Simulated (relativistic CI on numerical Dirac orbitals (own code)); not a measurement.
Ions with 52 electrons, Hf20+ to Pa39+

Method of calculation: Dirac-Coulomb-Breit CI, orbitals from a KLI potential per configuration, model QED, unscaled Slater integrals (own radial code, finite nucleus).

Configuration list (outside the closed core [Kr] 4d10): 4f⁴5s², 4f⁶, 5s²5p⁴, 4f5s²5p³, 4f⁵5s. The list is cut by size and lacks configurations that can hold low levels.

Energies above each ion's lowest level, in eV. Levels are followed by their leading LS label, which can pass from one level to another where the coupling changes.

| Ion | 4f⁶ ⁷F0 | 4f⁶ ⁷F1 | 4f⁶ ⁷F2 | 4f⁶ ⁷F3 | 4f⁶ ⁷F4 |
| --- | --- | --- | --- | --- | --- |
| Hf20+ | 0 | 0.40977 | 0.92724 | 1.4572 | 1.9658 |
| Ta21+ | 0 | 0.5184 | 1.1355 | 1.7453 | 2.316 |
| W22+ | 0 | 0.65183 | 1.3835 | 2.0811 | 2.7178 |
| Re23+ | 0 | 0.81329 | 1.6755 | 2.4693 | 3.1757 |
| Os24+ | 0 | 1.0056 | 2.0154 | 2.9136 | 3.6933 |
| Ir25+ | 0 | 1.2309 | 2.4062 | 3.4169 | 4.2734 |
| Pt26+ | 0 | 1.4908 | 2.8498 | 3.9813 | 4.9173 |
| Au27+ | 6.7374 | 1.7865 | 3.3477 | 4.6075 | 5.6255 |
| Hg28+ | 7.3701 | 2.1186 | 3.9005 | 5.2956 | 6.3977 |
| Tl29+ | 8.0805 | 2.4876 | 4.5083 | 6.0448 | 7.2323 |
| Pb30+ | 8.8696 | 2.8938 | 5.1708 | 6.8538 | 8.1272 |
| Bi31+ | 9.7385 | 3.3375 | 5.8874 | 7.7205 | 9.0799 |
| At33+ | 11.718 | 4.3389 | 7.4795 | 9.6173 | 11.145 |
| Rn34+ | 12.831 | 16.896 | 8.353 | 10.641 | 12.249 |
| Fr35+ | 14.027 | 18.324 | 9.2766 | 11.712 | 13.397 |
| Ra36+ | 15.308 | 19.839 | 10.249 | 12.825 | 14.583 |
| Ac37+ | 16.675 | 21.442 | 11.269 | 13.977 | 15.806 |
| Th38+ | 18.13 | 23.134 | 12.335 | 15.166 | 17.06 |
| Pa39+ | 19.675 | 24.915 | 13.447 | 16.39 | 18.346 |

The lowest level keeps the configuration 4f⁶ and J = 0 throughout.

Between Z = 88 and 91 the energy of 4f⁶ ⁷F0 follows a local power law Z^7.5. For orientation: electrostatic splittings inside a shell grow about linearly with the screened charge, excitations that change n as its square, and fine structure as its fourth power; written in Z itself the exponents are larger, since the screened charge grows faster in proportion.

Run times: 19 timed runs behind this took 0.45 to 0.77 s of wall time each (median 0.48 s), on one thread (processor not recorded).
